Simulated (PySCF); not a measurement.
NICS in rings of unrelated molecules.

Definitions: NICS(0) = −σiso at the ring centroid; NICS(1) = −σiso and NICS(1)zz = −σzz at ±1 Å along the ring normal z. Level: GIAO PBE0/pcSseg-1 (PySCF, non-relativistic, gas phase) on the GFN2-xTB geometries, one conformer each. Atom numbers follow the mapped SMILES.

Question: Order these rings by mean NICS(1)zz, lowest (most negative) first (ppm).
A. ring C3–C4–C5–C7–N8 in `[CH2:1]=[CH:2][c:3]1[cH:4][c:5]([NH2:6])[cH:7][n-:8]1` (charge -1)
B. ring C2–O3–C4–C6 in `[O:1]=[C:2]1[O:3][C:4](=[O:5])[CH:6]1[CH:7]([F:8])[F:9]`
C. ring N4–N5–C6–C8–C9 in `[CH3:1][CH:2]([CH3:3])[n:4]1[n:5][c:6]([F:7])[cH:8][c:9]1[SiH3:10]`
D. ring C2–C3–O4–C5–C8–O9 in `[CH3:1][C:2]1=[CH:3][O:4][C:5]([C:6]#[N:7])=[CH:8][O:9]1`
E. ring C4–C5–C6–N7–C8–C9 in `[O:1]=[C:2]([OH:3])[c:4]1[cH:5][cH:6][n:7][cH:8][cH:9]1`
F. ring C5–C6–C7–C8–C9 in `[CH2:1]=[CH:2][CH2:3][PH:4][C:5]1=[CH:6][CH2:7][CH2:8][CH2:9]1`

Answer: E (-28.6), C (-26.8), A (-25.7), F (-2.7), B (0.0), D (21.1).

```tsv
SMILES	ring	NICS(0)	NICS(1)	NICS(1)zz	HOMA	rms pucker (Å)	ring atoms with four or more neighbours
O=C(O)c1ccncc1	6-membered ring with N; formal bonds all aromatic	-7.6	-11.5	-28.6	0.99	0.00	0
CC(C)n1nc(F)cc1[SiH3]	5-membered ring with 2 N; formal bonds all aromatic	-13.5	-11.0	-26.8	0.98	0.00	0
C=Cc1cc(N)c[n-]1	5-membered ring with N; formal bonds all aromatic	-11.2	-10.3	-25.7	0.96	0.00	0
C=CCPC1=CCCC1	5-membered carbocycle; formal bonds 1 double, 4 single	-2.2	-3.2	-2.7	–	0.10	3
O=C1OC(=O)C1C(F)F	4-membered ring with O; formal bonds all single	0.9	-2.3	0.0	–	0.01	1
CC1=COC(C#N)=CO1	6-membered ring with 2 O; formal bonds 2 double, 4 single	8.0	5.0	21.1	-0.88	0.00	0
```

NICS(0) gives another order. The isotropic NICS(1) gives the same order. Over the 4 rings with a HOMA value its correlation coefficient with NICS(1)zz is -1.00. HOMA uses Krygowski's 1993 parameters; it is left out where a ring has a four-coordinate atom, a triple bond, no multiple bond or a kind of bond without parameters. NICS(1) and NICS(1)zz are means over the two faces.

Time and hardware: 6 timed runs behind this (PBE0/pcSseg-1 NMR shielding; inputs of 11 to 22 atoms) took 23 to 55 s of wall time each (median 36 s), on one thread of Arm Neoverse N1 or Arm Neoverse V1 (where recorded). Some hosts were shared, so the times are rough.
